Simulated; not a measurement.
The actinium ion Ac2+, [Rn] 7s1. Calculated with a radial shooting solver on a logarithmic mesh with Libxc functionals: non-relativistic Kohn-Sham, exchange-only LDA, spin-polarised, spherical densities, point nucleus. Every spin shell is full or empty, so the densities are truly spherical. Functionals are evaluated on that one density, not self-consistently. Rank these orbital-free kinetic functionals by their error against the exact value of the orbitals, and give that value: Thomas-Fermi, von Weizsacker, TF + vW, TF + vW/9, TF + vW/5, LC94, APBEK, Perdew 92, Thakkar, Pearson, LKT, PG1, DePristo-Kress, Ernzerhof.

Answer. Exact: 23706.6 hartree. From best to worst, with 100 (|E| - |E exact|)/|E exact| (equal figures are ties): LC94 +0.04, APBEK +0.06, DePristo-Kress -0.19, Ernzerhof -0.46, Perdew 92 -0.65, TF + vW/9 -0.65, Pearson -0.79, Thakkar -0.80, TF + vW/5 +2.38, Thomas-Fermi -4.45, PG1 +11.90, LKT +15.28, TF + vW +29.69, von Weizsacker -65.87.

Cost: the run behind this took 0.45 s of wall time on one thread (processor not recorded).
